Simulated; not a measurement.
Values are calculated unless marked as measured or tabulated.
Os+, configuration [Xe] 4f14 5d6 6s1. Level of theory: scalar-relativistic Kohn-Sham, PW91, spin-polarised, spherical densities, point nucleus; open shells are filled with parallel spins first (spin-orbit coupling, left out, can overturn this in heavy ions) (a radial shooting solver on a logarithmic mesh with Libxc functionals).

Radial electron density D(r) = 4 pi r^2 rho(r):

```
   r/bohr * D(r) (the largest magnitude, 141, reaches the edge; | marks zero)
0.0007673 | *
  0.00104 |   *
 0.001409 |     *
  0.00191 |        *
 0.002589 |            *
 0.003508 |                  *
 0.004755 |                         *
 0.006444 |                                *
 0.008664 |                                     *
  0.01174 |                                        *
  0.01591 |                                      *
  0.02157 |                                   *
  0.02923 |                                      *
  0.03961 |                                               *
  0.05369 |                                                      *
  0.07276 |                                                *
  0.09861 |                                         *
   0.1336 |                                                *
   0.1811 |                                             *
   0.2455 |                            *
   0.3327 |                            *
   0.4509 |                             *
   0.6111 |                *
   0.8281 |        *
    1.113 |     *
    1.509 |  *
    2.045 |*
    2.772 |*
    3.756 *
    5.091 *
    6.899 *
```

D(r) has 4 maxima, at r = 0.0119, 0.0546, 0.152, 0.400 bohr, and minima at 0.0230, 0.0986, 0.283 bohr, inside which lie 1.90, 11.08, 29.97 electrons.

Time and hardware: the run behind this took 0.22 s on one thread (processor not recorded).
